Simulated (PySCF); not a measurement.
# Spinor energies of Pa⁵²⁺ (protactinium, charge +52)

Start: [Kr] 4d3; 4d3/2 filled at m_j = -1/2, +1/2, +3/2. Calculated with PySCF 2.14 in an even-tempered Gaussian basis (16 s from 8 bohr⁻², ratio 2.8; 14 p from 10 bohr⁻², ratio 2.8; 9 d from 10 bohr⁻², ratio 2.8; 3 f from 39 bohr⁻², ratio 3): generalised Hartree-Fock with the X2C-1e Hamiltonian and a Gaussian nucleus; one run each with spin-orbit coupling (SO) switched off, then screened by Boettger's factors.

| spinor shell | electrons | ε, spin-free (eV) | ε, screened SO (eV) | weight of nominal j (screened SO) | rms radius, screened SO (bohr) |
| --- | --- | --- | --- | --- | --- |
| 1s1/2 | 2 | -116048.9 | -115970.8 | 1.000 | 0.0155 |
| 2s1/2 | 2 | -24012.9 | -23985.6 | 1.000 | 0.0629 |
| 2p1/2 | 2 | -20532.7 | -23203.7 | 1.000 | 0.0527 |
| 2p3/2 | 4 | -20532.7 | -19567.2 | 1.000 | 0.0621 |
| 3s1/2 | 2 | -8080.1 | -8069.3 | 1.000 | 0.159 |
| 3p1/2 | 2 | -7088.2 | -7721.8 | 1.000 | 0.151 |
| 3p3/2 | 4 | -7088.2 | -6848.9 | 1.000 | 0.169 |
| 3d3/2 | 4 | -6211.7 | -6317.3 | 1.000 | 0.146 |
| 3d5/2 | 6 | -6211.7 | -6131.5 | 1.000 | 0.150 |
| 4s1/2 | 2 | -3703.0 | -3698.7 | 1.000 | 0.332 |
| 4p1/2 | 2 | -3339.2 | -3556.7 | 1.000 | 0.325 |
| 4p3/2 | 4 | -3339.2 | -3255.1 | 1.000 | 0.356 |
| 4d3/2 | 3 | -3017.6 | -3045.0 | 0.999 | 0.336 |

```csv
quantity,spin-free,screened SO
E (hartree),-25175.60837,-25257.63160
M_J,3/2,3/2
⟨J²⟩,6.751,3.755
⟨L²⟩,12.001,7.647
⟨S²⟩,3.750,2.205
```

Each row is a mean over spinors that exchange with the open shell spreads, by up to 16.736 eV (4p1/2).

Breit and QED terms are absent; they matter most for the inner s and p1/2 levels.

Densities and radii are taken from the X2C orbitals without a picture-change correction, which distorts them close to the nucleus.

Without spin-orbit coupling the j labels of p, d and f shells carry no meaning; the spin-free column gives the mean over the occupied spinors of each nl shell, and its ⟨J²⟩ belongs to a mixture of degenerate components.

Time and hardware: of two timed runs behind this, the shorter needed 8.7 s of wall time and the longer 24 s, on one thread of Arm Neoverse N1. The hosts were shared, so the times are rough. Work shared with other runs, such as the integrals, isn't counted.
